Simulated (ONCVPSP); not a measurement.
## What one change does to a pseudopotential (Pu, ONCV)

ONCVPSP 4.0.1 input, shortened (lines: element, Z, core and valence counts, functional; n l f; lmax; l rc ep ncon nbas qcut; lloc lpopt rc5 dvloc0; l nproj debl; icmod fcfact rcfact), BLYP, scalar-relativistic:

```
  Pu 94.00   13    5  -106131      upf
    1    0    2.00
    2    0    2.00
    2    1    6.00
    3    0    2.00
    3    1    6.00
    3    2   10.00
    4    0    2.00
    4    1    6.00
    4    2   10.00
    4    3   14.00
    5    0    2.00
    5    1    6.00
    5    2   10.00
    5    3    5.50
    6    0    2.00
    6    1    6.00
    6    2    0.50
    7    0    2.00
    3
    0    2.70    0.00    4    9    4.60
    1    2.80    0.00    4    7    3.90
    2    3.25    0.00    4    9    3.80
    3    1.65    0.00    4    8   10.20
    4    5    1.60    6.00
    0    2    2.70
    1    2    0.60
    2    2    0.80
    3    2    3.30
    0    0.00    0.00
```

In the p channel the program set the typed energies aside and used -0.857, 0.250 Ha.

Change: d: rc 4.7.

Cutoffs: the cutoffs (Ha) at which the residual kinetic energy of the hardest occupied pseudo-wave falls to 1 and 0.1 mHa per electron; they do not see the model core or the augmentation charge, which bear on the density cutoff. Errors are all-electron minus pseudo energies relative to the spin-unpolarised reference configuration.

Problem. Predict the effect on cutoff, ghosts and configuration errors.

Solution. The potential gets neither clearly harder nor softer (42 Ha and 46 Ha → 42 Ha and 46 Ha); the f channel sets the loose cutoff, while the largest relative change is in d, which becomes softer; of the 4 tests that both files solve, the error grows in 3 and shrinks in 0 by more than 15 % and 0.3 meV (median size 14.7 → 18.9 meV); neither file shows a bound ghost. More of the atom is replaced by a form fitted at one configuration, so other configurations suffer.

| quantity | base | changed |
| --- | --- | --- |
| cutoff, loose | 42 Ha | 42 Ha |
| cutoff, tight | 46 Ha | 46 Ha |
| loose cutoff by channel | s 6.1 Ha, p 5.3 Ha, d 4.8 Ha, f 42 Ha | s 6.1 Ha, p 5.3 Ha, d 3.9 Ha, f 42 Ha |
| bound ghosts | none | none |
| GHOST(+) flags under 300 eV | none | none |
| error for 5f6 6s2 6p6 6d0 7s2, meV [ΔE -0.57 eV] | -18 | -28 |
| error for 5f6 6s2 6p6 6d0 7s1, meV [ΔE 5.72 eV] | -14 | -22 |
| error for 5f6 6s2 6p6 6d0 7s0, meV [ΔE 17.56 eV] | -11 | -13 |
| error for 5f7 6s2 6p6 6d0 7s0, meV [ΔE 8.02 eV] | +15 | -16 |
| s: phases at 2.75 bohr within 0.05 rad from the reference energy up to (Ha; the scan ends near 5) | 2.4 | 2.4 |
| p: phases at 2.85 bohr within 0.05 rad from the reference energy up to (Ha; the scan ends near 5) | 3.3 | 3.3 |
| f: phases at 1.67 bohr within 0.05 rad from the reference energy up to (Ha; the scan ends near 5) | to the end of the scan | to the end of the scan |

The phases are scanned on a grid, which can step over a narrow ghost, so a range of agreement may be shorter than given.

Of two timed runs behind this, the shorter took 6 s of wall time and the longer 6.3 s, on one thread (processor not recorded).
